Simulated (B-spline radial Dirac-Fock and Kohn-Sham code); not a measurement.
## 1s emission of Pa³⁺

System: the Pa³⁺ ion in the configuration [Rn] 5f2, inside a Watson sphere of charge -3 and radius 3 Å (a model of the Madelung potential; inside it an electron's potential energy is raised by 14.4 eV).

Method: a relativistic independent-particle model: LDA orbitals of the hole state, radiative multipoles to third order, Auger rates from the Coulomb interaction with a continuum orbital, Dirac-Fock energies. Computed with an atomic code on a B-spline grid.

```csv
line,multipole,energy (eV),width (meV),share (%)
K-L1,M1,91479.4,91.9,0.106
K-L2,E1,92280.4,25900,29.8
K-L3,E1,95863.1,41800,48.1
K-M1,M1,107221.5,29.4,0.0338
K-M2,E1,107582.6,4730,5.44
K-M3,E1,108413.0,9330,10.7
K-M4,E2,108983.3,164,0.189
K-M5,E2,109150.4,189,0.217
K-N2,E1,111364.5,1180,1.35
K-N3,E1,111581.6,2400,2.76
K-N4,E2,111842.0,47.8,0.0550
K-N5,E2,111882.0,55.1,0.0634
K-O2,E1,112345.7,280,0.321
K-O3,E1,112395.6,567,0.652
K-P2,E1,112567.2,51.7,0.0595
K-P3,E1,112576.0,101,0.117
```

The listed lines hold 100.0 % of the radiative rate. The radiative width is 86.9 eV in the length form and 89.0 eV in the velocity form; the two differ because the transition energies are not eigenvalue differences of the potential that gave the orbitals. Kα2/Kα1 is 0.620 and Kβ/Kα is 0.283.
